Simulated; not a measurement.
Q: The mean radii <r> (bohr) of the occupied orbitals of an atom or ion are listed with their occupations. Method: scalar-relativistic Kohn-Sham, PBE, spin-polarised, spherical densities, point nucleus; computed with a radial shooting solver on a logarithmic mesh with Libxc functionals.

orbital  occ.      <r>
1s up       1  0.01196
1s down     1  0.01196
2s up       1  0.05020
2s down     1  0.05020
2p up       3  0.04811
2p down     3  0.04811
3s up       1   0.1299
3s down     1   0.1299
3p up       3   0.1364
3p down     3   0.1364
3d up       5   0.1247
3d down     5   0.1247
4s up       1   0.2790
4s down     1   0.2790
4p up       3   0.3047
4p down     3   0.3047
4d up       5   0.3149
4d down     5   0.3149
4f up       7   0.3047
4f down     7   0.3047
5s up       1   0.5663
5s down     1   0.5660
5p up       3   0.6439
5p down     3   0.6433
5d up       5   0.7445
5d down     5   0.7429
6s up       1    1.236
6s down     1    1.234
6p up       3    1.530
6p down     1    1.538
5f up       7    1.063
5f down     5    1.058
6f up       2    4.863

Name the element and its charge. Open shells, if any, are filled with parallel spins first.

A: Z = 100, fermium, charge +2: Fm2+ in [Hg] 5f12 6p4 6f2. The 1s radius gives Z: for a bare nucleus <r> = (2 gamma + 1)/(2Z) with gamma = sqrt(1 - (Z/c)^2), 0.01184 bohr for Z = 100, and screening makes it slightly larger (0.01196 here). The occupations add up to 98, and the charge is Z minus that.

Time and hardware: the run behind this took 0.44 s on one thread (processor not recorded).
